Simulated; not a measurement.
The chlorine ion Cl2+, configuration [Ne] 3s2 3p1 4p2 (not the ground configuration). Calculated with a radial shooting solver on a logarithmic mesh with Libxc functionals: Dirac Kohn-Sham, BLYP, spin-unpolarised, spherical densities, finite nucleus; open shells fill j = l - 1/2 first; Fermi nuclear charge, rms radius 3.3654 fm.

Unscreened Slater integrals over Kohn-Sham orbitals (eV). Large and small components are both included. Empty in this configuration: 3p3/2.

integral           value
F0(4p1/2,4p1/2)   6.6043
F0(4p1/2,3p1/2)   8.3961
G0(4p1/2,3p1/2)  0.59917
F0(4p1/2,3s1/2)   8.4799
G1(4p1/2,3s1/2)  0.76435
F0(4p1/2,2p3/2)   9.4316
G2(4p1/2,2p3/2)  0.34330
F0(4p1/2,3p3/2)   8.3917
G2(4p1/2,3p3/2)  0.73075
F0(3p1/2,3p1/2)   16.664
F0(3p1/2,3s1/2)   17.251
G1(3p1/2,3s1/2)   11.540
F0(3p1/2,2p3/2)   22.527
G2(3p1/2,2p3/2)   1.8061
F0(3p1/2,3p3/2)   16.634
G2(3p1/2,3p3/2)   8.4676
F0(3s1/2,3s1/2)   17.914
F0(3s1/2,2p3/2)   23.700
G1(3s1/2,2p3/2)   1.9715
F0(3s1/2,3p3/2)   17.218
G1(3s1/2,3p3/2)   11.514
F0(2p3/2,2p3/2)   61.475
F2(2p3/2,2p3/2)   28.539
F0(2p3/2,3p3/2)   22.456
F2(2p3/2,3p3/2)   4.3215
G0(2p3/2,3p3/2)   1.7846
G2(2p3/2,3p3/2)   1.8071
F0(3p3/2,3p3/2)   16.605
F2(3p3/2,3p3/2)   8.4550

The run behind this took 0.11 s of wall time on one thread (processor not recorded).
